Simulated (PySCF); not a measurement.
Problem. What does the PBE0-D3(BJ)/def2-SVP structure of `CCC[AsH2]` look like in three dimensions?

Solution. 
Z-matrix in Å and degrees, rows numbered from 1:
```
C 
C   1  1.5216
C   2  1.5248  1  114.37
As  3  1.9884  2  113.08  1    63.60
H   1  1.1019  2  111.81  3   -61.09
H   1  1.1004  2  111.32  3   178.61
H   1  1.1020  2  111.13  3    58.63
H   2  1.1046  1  109.66  3   123.26
H   2  1.1041  1  109.23  3  -121.61
H   3  1.1031  2  110.22  1   -55.03
H   3  1.0992  2  110.79  1  -173.47
H   4  1.5255  3   95.21  2   161.79
H   4  1.5280  3   94.87  2    69.31
```

As4 (arsenic bonded to C and 2 H) is pyramidal (angles 95.2°, 94.9° and 92.0°, sum 282.1°, 0.88 Å off the plane of its three neighbours). Of the pairs four or more bonds apart, As4···H5 is among the closest relative to their van der Waals radii: 2.98 Å, 98 % of the sum of Bondi's values.

Computed with PBE0-D3(BJ)/def2-SVP geometry optimisation, gas phase (PySCF).

Point group: C1 (no symmetry element, even within 0.4 Å). Stationary, but not proved a minimum. The numbers are those of one conformer (C1–C2–C3–As4 64°, C2–C3–As4–H 162° and 69°).

Time and hardware: the PBE0-D3(BJ)/def2-SVP geometry optimisation behind this (13 atoms in its input) took 17 s of wall time on one thread of Arm Neoverse V2, with a peak memory of 0.51 GiB. The host was shared with other jobs.
